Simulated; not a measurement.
Polarisabilities and homonuclear dispersion coefficients (atomic units). All-electron calculation, scalar-relativistic Kohn-Sham, LDA (Slater exchange, VWN5 correlation), spin-unpolarised, spherical densities, finite nucleus; Fermi nuclear charge, rms radius of each element as measured or else 0.836 A^(1/3) + 0.57 fm. Program: a radial shooting solver on a logarithmic mesh with Libxc functionals. Response by self-consistent Sternheimer equations with the Hartree and adiabatic LDA kernel, the relativistic mass of each level held fixed and spin-orbit coupling left out. For heavy and open-shell atoms this level of theory can miss by tens of per cent. "Uncoupled" leaves out the induced potential. Quadrupole and octupole values are given only where no p, d or f shell is open.

Pt: configuration [Xe] 4f14 5d9 6s1; alpha1 (bohr^3) 38.14; alpha1, uncoupled 72.98; C6 367.8; recommended alpha1 48 +/- 4
Au+: configuration [Xe] 4f14 5d10; alpha1 (bohr^3) 14.24; alpha1, uncoupled 24.75; alpha2 (bohr^5) 140.3; alpha3 (bohr^7) 752.5; C6 106.6; C8 2704
Hg2+: configuration [Xe] 4f14 5d10; alpha1 (bohr^3) 8.157; alpha1, uncoupled 13.59; alpha2 (bohr^5) 46.00; alpha3 (bohr^7) 207.6; C6 53.75; C8 990.1
Tl3+: configuration [Xe] 4f14 5d10; alpha1 (bohr^3) 5.377; alpha1, uncoupled 8.716; alpha2 (bohr^5) 21.23; alpha3 (bohr^7) 80.61; C6 31.64; C8 459.6
Pb4+: configuration [Xe] 4f14 5d10; alpha1 (bohr^3) 3.848; alpha1, uncoupled 6.124; alpha2 (bohr^5) 11.66; alpha3 (bohr^7) 37.93; C6 20.44; C8 246.1
Bi5+: configuration [Xe] 4f14 5d10; alpha1 (bohr^3) 2.907; alpha1, uncoupled 4.567; alpha2 (bohr^5) 7.129; alpha3 (bohr^7) 20.20; C6 14.05; C8 144.8
Po6+: configuration [Xe] 4f14 5d10; alpha1 (bohr^3) 2.282; alpha1, uncoupled 3.551; alpha2 (bohr^5) 4.688; alpha3 (bohr^7) 11.73
At7+: configuration [Xe] 4f14 5d10; alpha1 (bohr^3) 1.843; alpha1, uncoupled 2.847; alpha2 (bohr^5) 3.250; alpha3 (bohr^7) 7.263; C6 7.517; C8 60.25
Rn8+: configuration [Xe] 4f14 5d10; alpha1 (bohr^3) 1.522; alpha1, uncoupled 2.337; alpha2 (bohr^5) 2.345; alpha3 (bohr^7) 4.723; C6 5.745; C8 41.41

Recommended values: Schwerdtfeger and Nagle, table of static dipole polarisabilities (2023 update), measured or computed.

Beside tabulated values, note that spin-unpolarised runs miss the spin-polarisation part of the exchange energy of open shells.

Time and hardware: 9 timed runs behind this needed 0.59 to 0.74 s of wall time each (median 0.61 s), on one thread (processor not recorded).
